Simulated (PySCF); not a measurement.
How methods differ on the ionisation energy of Th⁸³⁺

Th⁸³⁺ [He] 2s2 2p3 (4S) → Th⁸⁴⁺ [He] 2s2 2p2 (3P), as a difference of total energies. Computed with PySCF 2.14 in an uncontracted even-tempered set (18 s from 71 bohr⁻², ratio 2.2; 13 p from 93 bohr⁻², ratio 2.2; 5 d from 340 bohr⁻², ratio 2.4; 5 f from 510 bohr⁻², ratio 2.4; 4 g from 760 bohr⁻², ratio 2.4), with the spin-free X2C one-electron Hamiltonian (Gaussian nucleus). Correlated levels: nothing frozen; virtual orbitals above 40 to 60 times the deepest correlated orbital energy dropped. The calculations carry no spin-orbit coupling.

```
                 method  ionisation energy (eV)
                    UHF                 26513.7
                    LDA                 26502.1
                    PBE                 26505.8
                   PBE0                 26508.1
                 r2SCAN                 26514.6
                   BLYP                 26507.8
                   MN15                 26520.0
    MP2 (all electrons)                 26514.3
SCS-MP2 (all electrons)                 26513.8
```

Spin-orbit coupling is strong in these open shells (close to jj coupling). The scalar numbers leave it out and a first-order estimate fails, so it can dominate the gap to the real levels.

For this ion Breit and QED terms and the two-electron picture change, all absent here, outweigh the differences among the correlated methods.

For comparison: 25360 ± 190 eV (theoretical estimate listed by NIST; NIST Atomic Spectra Database, ionization energies).
